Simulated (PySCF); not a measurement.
Here is a job for PySCF.
```python
from pyscf import gto, scf, mcscf
import numpy

mol = gto.Mole()
mol.atom = '''
    P     0.00300800   -0.00080054    0.11434732
    H    -0.02238001    1.00221204   -0.85063528
    H    -0.02274002   -0.99020401   -0.86457453
'''
mol.basis = '6-31g*'
mol.spin = 1
mol.verbose = 4
mol.build()

mf = scf.ROHF(mol)
mf.kernel()
mc = mcscf.CASSCF(mf, 5, 7)
mc.fix_spin_(ss=0.75)
mc.kernel()
occ = numpy.linalg.eigvalsh(mc.fcisolver.make_rdm1(mc.ci, mc.ncas, mc.nelecas))[::-1]
ss = mc.fcisolver.spin_square(mc.ci, mc.ncas, mc.nelecas)[0]
print('natural occupations', occ.round(4), ' <S^2>', round(ss, 4))
```

What is the computed SCF-reference dipole moment (CASSCF(7,5)/6-31G* (PySCF))?

0.88 D

Estimate the total energy that CASSCF(7,5)/6-31G* returns for this input.

-341.8567 Eh

What SCF-reference Mulliken (on the basis functions themselves) charges in atom order does CASSCF(7,5)/6-31G* give?

P1 0.07, H2 -0.03, H3 -0.03

These values belong to the state on which the SCF converged, which isn't shown to be the lowest.
